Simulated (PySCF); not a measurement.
SnMe(NCO)3, C4H3N3O3Sn.
Geometry (PBE0-D3(BJ)/def2-SVP, Å), atoms numbered from 1 in this order:
```
atom  x, y, z in Å
Sn1    0.0475    0.0024    0.4083
C2     0.0384   -0.1101    2.5079
H3    -0.9998   -0.1712    2.8582
H4     0.5217    0.7887    2.9115
H5     0.5934   -1.0057    2.8152
N6     1.9067    0.2411   -0.3090
C7     2.6868    0.2399   -1.2276
O8     3.4872    0.2513   -2.0765
N9    -1.0439    1.5471   -0.2766
C10   -1.5645    2.0675   -1.2329
O11   -2.0908    2.6153   -2.1183
N12   -0.6887   -1.6566   -0.4587
C13   -1.2053   -2.1577   -1.4268
O14   -1.7082   -2.6958   -2.3316
```

Method used: PySCF 2.14.0, PBE0-D3(BJ)/def2-SVP geometry optimisation, gas phase, def2 core potentials past Kr.

**Question.** Which atoms are bound to Sn1, and at what distances?

**Answer.** 4 atoms: N6 2.007 Å, N12 2.011 Å, N9 2.012 Å, C2 2.103 Å. The nearest atom not counted as bound is H5, at 2.67 Å (others tie with it).

**Question.** List the angles at Sn1.

**Answer.** 
| angle | degrees | distance of the outer atoms (Å) |
| --- | --- | --- |
| C2–Sn1–N12 | 112.6 | 3.42 |
| C2–Sn1–N9 | 112.3 | 3.42 |
| C2–Sn1–N6 | 111.5 | 3.40 |
| N6–Sn1–N9 | 106.8 | 3.23 |
| N9–Sn1–N12 | 106.7 | 3.23 |
| N6–Sn1–N12 | 106.4 | 3.22 |

**Question.** What is the shape at Sn1?

**Answer.** Tetrahedral: angles from 106.4° to 112.6°; τ4 = (360° − α − β)/141° = 0.96 with α and β the two widest (0 for a square, 1 for a tetrahedron).

**Question.** What are the other bond lengths?

**Answer.** N6–C7, N9–C10, N12–C13 1.206 Å; C7–O8, C10–O11, C13–O14 1.167 Å. (A selection.)

**Question.** Give some angles away from the centre.

**Answer.** Sn1–N6–C7 150.7°, N6–C7–O8 177.0°, Sn1–N9–C10 146.6°.

Point group: near Cs, missed by 0.20 Å at most; the miss may be what the optimiser left on a soft mode. Charge 0, singlet. Whether it is a minimum is left open (no frequencies).

One conformer stands for the species.

The PBE0-D3(BJ)/def2-SVP geometry optimisation behind this (14 atoms in its input) took 7.2 min on one thread of Arm Neoverse V1, with a peak memory of 0.78 GiB. The host was shared with other jobs.
